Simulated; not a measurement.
Input (B2PLYP/def2-TZVPD):

Input:
```yaml
crystal:
  periodic: [false, false, false]
  atoms:
    - {symbol: Te, position_ang: [-0.00000000, 0.00000000, -0.00000000]}
    - {symbol: H, position_ang: [1.73838604, 0.01355639, 0.01815586]}
    - {symbol: H, position_ang: [-1.73838604, -0.01355639, -0.01815586]}
    - {symbol: H, position_ang: [-0.01350383, 1.73847378, -0.00509791]}
    - {symbol: H, position_ang: [0.01350383, -1.73847378, 0.00509791]}
    - {symbol: H, position_ang: [-0.01819499, 0.00495645, 1.73843142]}
    - {symbol: H, position_ang: [0.01819499, -0.00495645, -1.73843142]}
basis:
  gaussian:
    orbitals: def2-TZVPD
hamiltonian:
  xc: {name: B2PLYP}
total_charge: 1
magnetization: {spin_polarized: true, initial_magnetization: 1}
correlation: {electrons: outside_noble_gas}
```

End of the output:

```
integrals: 0.09 GiB planned
992 factors; integrals over basis functions are off by at most 1.1e-3 eV
mean field: 0.55 GiB planned
mean field evaluation 1: about -7365.2729 eV, gradient 6.7e0 eV
mean field evaluation 2: about -7365.2811 eV, gradient 6.7e0 eV
mean field evaluation 4: about -7365.8389 eV, gradient 1.5e0 eV
mean field evaluation 8: about -7365.8837 eV, gradient 2.5e-1 eV
mean field evaluation 16: about -7365.9073 eV, gradient 4.3e-2 eV
mean field evaluation 32: about -7365.9075 eV, gradient 6.5e-6 eV
mean field -7365.90754139 eV, -270.6921093545 hartree, gradient 6.3e-6 eV, S^2 0.867666; 2 other end points of the search recorded, 0 dependent functions left out
9 core orbitals not correlated
reference -7365.90770649 eV, -270.6921154218 hartree; 6, 5 occupied and 98, 99 virtual orbitals, 992 factors
second order -6.44247342 eV of doubles, -0.00000000 eV of singles
Total energy: -7367.64717431 eV, -270.7560396852 hartree
```

The determinant is spin-contaminated: <S^2> is 0.87 against 0.75 for a pure state.
